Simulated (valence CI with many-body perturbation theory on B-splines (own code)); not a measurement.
**Cn¹⁰⁷⁺: electric-dipole lines**

Method: valence CI with perturbative core correlation (CI+MBPT): three valence electrons over a frozen Dirac-Fock core [He], radial functions for each j: 11 s, 11 p, 10 d, 8 f, 5 g, 2 h, with the one-electron correlation potential Σ1 (screened to all orders), the two-electron term Σ2, the three-electron term Σ3, Breit, model QED; selected single and double excitations, second order for the rest, scaled by the run's own slope (own B-spline code, finite nucleus).

The last digits are not significant, and no measured levels were compared; by estimate large intervals hold to a few tenths of a per cent, small ones and those within an open d or f shell to about a per cent. The start configuration was taken from a lighter ion of the sequence.

Lines 101 to 150 of 550 in falling wavelength, among levels below 48863 eV, chosen from the strongest by gf and those to the six lowest levels. Wavelengths and rates use the calculated energies. Electric multipoles are in the length gauge, E1 and E2 with the static RPA response of the core. Weak lines are less certain than strong ones. Lines between different terms over intervals too small for the method are left out, as are lines whose strength nearly cancels. The highest levels of a list are the least certain.

Levels are named by their leading jj configuration (3d3/2^4 stands for four electrons in 3d with j = 3/2), which in mixed levels can hold well under half, so a name can repeat and another be missing. Letters in brackets count levels of one name in rising energy.

```csv
λ vac (Å),Upper,Lower,A (s⁻¹),S (a.u.) with core polarisation,S without
7.487,(2s 2p1/2 6s) J=1/2 [b],(2s 2p1/2 5p3/2) J=1/2,3.28e+13,1.36e-02,1.36e-02
7.485,(2s 2p1/2 6p1/2) J=1/2 [b],(2s 2p1/2 5d3/2) J=3/2 [b],2.69e+13,1.11e-02,1.11e-02
7.483,(2s 2p1/2 6s) J=1/2 [b],(2s 2p1/2 5p3/2) J=3/2 [b],4.14e+13,1.71e-02,1.71e-02
6.536,(2s^2 6d3/2) J=3/2,(2s^2 5f5/2) J=5/2,9.60e+12,5.29e-03,5.29e-03
6.535,(2s^2 6p3/2) J=3/2,(2s^2 5d5/2) J=5/2,2.01e+13,1.11e-02,1.11e-02
6.464,(2s^2 6d5/2) J=5/2,(2s^2 5f7/2) J=7/2,6.97e+12,5.58e-03,5.58e-03
6.315,(2s^2 6g7/2) J=7/2,(2s^2 5f7/2) J=7/2,5.40e+12,5.37e-03,5.37e-03
6.203,(2s^2 6f5/2) J=5/2,(2s^2 5d5/2) J=5/2,6.82e+12,4.82e-03,4.82e-03
6.106,(2s^2 6g7/2) J=7/2,(2s^2 5f5/2) J=5/2,1.46e+14,1.31e-01,1.31e-01
6.079,(2s^2 6f7/2) J=7/2,(2s^2 5d5/2) J=5/2,9.67e+13,8.58e-02,8.58e-02
5.975,(2s^2 6d3/2) J=3/2,(2s^2 5p3/2) J=3/2,1.12e+13,4.70e-03,4.70e-03
5.762,(2s^2 6f5/2) J=5/2,(2s^2 5d3/2) J=3/2,8.80e+13,4.98e-02,4.98e-02
5.730,(2s^2 6d5/2) J=5/2,(2s^2 5p3/2) J=3/2,5.29e+13,2.95e-02,2.95e-02
5.205,(2s 2p1/2 6p1/2) J=3/2,(2s 2p1/2 5s) J=1/2 [b],2.06e+13,5.73e-03,5.73e-03
5.188,(2s 2p1/2 6p1/2) J=1/2 [a],(2s 2p1/2 5s) J=1/2 [a],4.58e+13,6.31e-03,6.31e-03
5.188,(2s 2p1/2 6p1/2) J=3/2,(2s 2p1/2 5s) J=3/2,2.59e+13,7.14e-03,7.14e-03
5.179,(2s^2 6p1/2) J=1/2,(2s^2 5s) J=1/2,4.64e+13,6.36e-03,6.36e-03
5.173,(2s 2p1/2 6p1/2) J=1/2 [b],(2s 2p1/2 5s) J=3/2,4.04e+13,5.52e-03,5.52e-03
4.023,(2s 2p1/2 5p1/2) J=3/2,(2s 2p1/2 4d3/2) J=3/2 [b],2.36e+13,3.03e-03,3.03e-03
4.016,(2p1/2^2 5p1/2) J=1/2,(2p1/2^2 4d3/2) J=3/2,1.06e+14,6.76e-03,6.76e-03
4.015,(2s 2p1/2 5p1/2) J=3/2,(2s 2p1/2 4d3/2) J=5/2,4.16e+13,5.32e-03,5.32e-03
4.014,(2p1/2^2 5s) J=1/2,(2p1/2^2 4p3/2) J=3/2,1.83e+14,1.17e-02,1.17e-02
4.014,(2s 2p1/2 5p1/2) J=1/2 [a],(2s 2p1/2 4d3/2) J=3/2 [a],1.05e+14,6.71e-03,6.71e-03
4.011,(2s^2 5p1/2) J=1/2,(2s^2 4d3/2) J=3/2,1.06e+14,6.77e-03,6.77e-03
4.010,(2s 2p1/2 5p1/2) J=3/2,(2s^2 4f5/2) J=5/2,3.80e+13,4.83e-03,4.83e-03
4.006,(2s 2p1/2 5p1/2) J=1/2 [b],(2s 2p1/2 4d3/2) J=3/2 [b],5.90e+13,3.75e-03,3.75e-03
4.006,(2s 2p1/2 5s) J=3/2,(2s 2p1/2 4p3/2) J=5/2,1.20e+14,1.52e-02,1.52e-02
4.000,(2s 2p1/2 5s) J=1/2 [a],(2s 2p1/2 4p3/2) J=3/2 [a],1.67e+14,1.05e-02,1.05e-02
3.993,(2s 2p1/2 5s) J=3/2,(2s 2p1/2 4p3/2) J=3/2 [b],2.62e+13,3.29e-03,3.29e-03
3.990,(2s^2 5s) J=1/2,(2s^2 4p3/2) J=3/2,1.67e+14,1.05e-02,1.05e-02
3.983,(2s 2p1/2 5s) J=1/2 [b],(2s 2p1/2 4p3/2) J=3/2 [b],5.85e+13,3.65e-03,3.65e-03
3.659,(2s 2p1/2 3d3/2) J=3/2 [b],(2s 2p1/2 3p1/2) J=1/2 [b],5.64e+13,5.45e-03,5.45e-03
3.653,(2p1/2 2p3/2 3d3/2) J=5/2 [b],(2p1/2 2p3/2 3p1/2) J=3/2 [b],5.97e+13,8.62e-03,8.63e-03
3.651,(2s 2p1/2 3d3/2) J=1/2,(2s 2p1/2 3p1/2) J=1/2 [b],7.70e+13,3.70e-03,3.70e-03
3.646,(2p1/2 2p3/2 3d3/2) J=3/2 [b],(2p1/2 2p3/2 3p1/2) J=3/2 [b],5.48e+13,5.24e-03,5.24e-03
3.622,(2p1/2 2p3/2 3d3/2) J=1/2 [b],(2p1/2 2p3/2 3p1/2) J=3/2 [b],6.34e+13,2.98e-03,2.98e-03
3.582,(2p1/2 2p3/2 3p3/2) J=3/2 [a],(2p1/2 2p3/2 3s) J=3/2 [b],8.66e+13,7.86e-03,7.86e-03
3.582,(2s 2p3/2 3d3/2) J=5/2 [b],(2s 2p3/2 3p1/2) J=3/2 [b],6.05e+13,8.23e-03,8.23e-03
3.581,(2s 2p1/2 3p3/2) J=3/2 [b],(2s 2p1/2 3s) J=1/2 [b],7.41e+13,6.72e-03,6.72e-03
3.579,(2s 2p3/2 3d3/2) J=5/2 [a],(2s 2p3/2 3p1/2) J=3/2 [a],4.79e+13,6.50e-03,6.50e-03
3.579,(2p1/2 2p3/2 3p3/2) J=1/2 [a],(2p1/2 2p3/2 3s) J=1/2,8.03e+13,3.63e-03,3.63e-03
3.575,(2s 2p1/2 3p3/2) J=1/2,(2s 2p1/2 3s) J=1/2 [b],1.09e+14,4.91e-03,4.91e-03
3.575,(2s 2p3/2 3p3/2) J=3/2 [a],(2s 2p3/2 3s) J=3/2 [a],9.85e+13,8.88e-03,8.89e-03
3.570,(2s^2 3d3/2) J=3/2,(2s^2 3p1/2) J=1/2,9.96e+13,8.94e-03,8.94e-03
3.569,(2p1/2^2 3d3/2) J=3/2,(2p1/2^2 3p1/2) J=1/2,1.07e+14,9.58e-03,9.58e-03
3.568,(2s 2p3/2 3d3/2) J=5/2 [a],(2s 2p3/2 3p1/2) J=5/2,5.54e+13,7.45e-03,7.45e-03
3.564,(2s 2p3/2 3d3/2) J=3/2 [a],(2s 2p3/2 3p1/2) J=3/2 [a],8.34e+13,7.46e-03,7.46e-03
3.562,(2p1/2 2p3/2 3p3/2) J=7/2,(2p1/2 2p3/2 3s) J=5/2,1.44e+14,2.58e-02,2.58e-02
3.560,(2s 2p3/2 3d3/2) J=7/2,(2s 2p3/2 3p1/2) J=5/2,1.02e+14,1.83e-02,1.83e-02
3.558,(2p1/2 2p3/2 3p3/2) J=5/2 [a],(2p1/2 2p3/2 3s) J=3/2 [a],1.40e+14,1.87e-02,1.87e-02
```

The run behind this took 1.7 min on one thread of Arm Neoverse V1. The host was shared with other jobs, which can slow a run.
